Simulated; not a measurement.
Computed with an electronic-structure code on PBE0-D4/def2-TZVP structures; ΔE is electronic, products minus reactants. CBS: MP2 limit from def2 TZ/QZ plus the TZ coupled-cluster correction, frozen cores. def2 core potentials past Kr. For Sn outer-core shells are correlated without core-valence functions, which leaves a few kJ/mol of doubt a bond. One conformer a species, not always the lowest.

`O[SiH2]C[SiH](O)F` + `C[O][Sn]([CH3])([SH])[Cl]` → `O[SiH2]C[SiH](O)Cl` + `C[O][Sn]([CH3])([F])[SH]`  (redistribution)

`O[SiH2]C[SiH](O)F`:

Z-matrix (Å, degrees):
```
Si
C 1 1.857
O 1 1.666 2 105.2
H 1 1.489 2 112.2 3 119.0
H 1 1.487 2 111.4 3 -119.4
Si 2 1.861 1 114.2 3 42.5
H 2 1.096 1 108.9 3 -78.3
H 2 1.096 1 108.7 3 165.0
H 3 0.958 1 118.1 2 -179.6
O 6 1.626 2 111.0 1 -55.0
F 6 1.602 2 106.5 1 66.0
H 6 1.477 2 114.1 1 -176.6
H 10 0.967 6 113.9 2 35.8
```

`C[O][Sn]([CH3])([SH])[Cl]`:

```xyz
13

C     0.835    1.796   -1.266
O     0.669    1.094   -0.055
Sn   -0.555   -0.421    0.063
C    -0.538   -1.057    2.080
S    -0.012   -2.011   -1.640
Cl   -2.660    0.347   -0.571
H     1.639    2.523   -1.125
H    -0.074    2.340   -1.550
H     1.112    1.134   -2.096
H     0.471   -1.369    2.347
H    -1.231   -1.888    2.199
H    -0.844   -0.219    2.704
H     1.187   -2.270   -1.090
```

`O[SiH2]C[SiH](O)Cl`:

Z-matrix (Å, degrees):
```
Si
C 1 1.859
O 1 1.666 2 105.2
H 1 1.489 2 111.8 3 118.9
H 1 1.486 2 111.7 3 -119.6
Si 2 1.861 1 113.7 3 40.5
H 2 1.096 1 109.2 3 -79.9
H 2 1.095 1 108.8 3 162.9
H 3 0.958 1 118.0 2 -176.7
O 6 1.629 2 110.8 1 -57.1
Cl 6 2.067 2 106.8 1 64.4
H 6 1.476 2 113.8 1 -178.1
H 10 0.967 6 113.2 2 40.1
```

`C[O][Sn]([CH3])([F])[SH]`:

Cartesian coordinates in Å:
```
C 0.708 2.234 0.014
O -0.232 1.263 -0.392
Sn 0.004 -0.624 0.024
C -1.677 -1.663 -0.720
F 1.587 -1.164 -0.933
S 0.681 -0.907 2.296
H 0.979 2.136 1.073
H 0.258 3.219 -0.131
H 1.625 2.183 -0.584
H -2.126 -1.061 -1.509
H -2.395 -1.822 0.084
H -1.347 -2.621 -1.117
H 1.937 -1.172 1.896
```

```
                    species  MP2/CBS(def2) energy (Eh)
        `O[SiH2]C[SiH](O)F`                 -870.68156
`C[O][Sn]([CH3])([SH])[Cl]`                -1227.06567
       `O[SiH2]C[SiH](O)Cl`                -1230.63343
 `C[O][Sn]([CH3])([F])[SH]`                 -867.08316
```

Q: Work out ΔE.

A: ΔE = (-1230.63343) + (-867.08316) − (-870.68156) − (-1227.06567) = 0.03064 Eh = +19.2 kcal/mol. CCSD(T)/CBS gives +19.1 kcal/mol.

Largest T1 diagnostic among the species: 0.013.

From PBE to PBE0 (25 % exact exchange), in def2-TZVPP and without D4, ΔE moves by +1.6 kcal/mol. In def2-TZVPP, CCSD(T) changes the Hartree–Fock value by −2.7 kcal/mol (the triples alone add −0.5 kcal/mol) and MP2 changes it by −2.5 kcal/mol.

Wall times of runs on species here (13 atoms): PBE0-D4/def2-TZVPP single point (4 runs), 4.8 to 8 s each; CCSD(T)/def2-TZVPP single point (4 runs), 7.5 to 23 s each; PBE0-D4/def2-TZVP relaxation (4 runs), 35 s to 2.7 min each. They ran on one NVIDIA H100 GPU, with 2 threads of AMD EPYC 7R13. The hosts and some GPUs were shared with other jobs. The program was a development build.
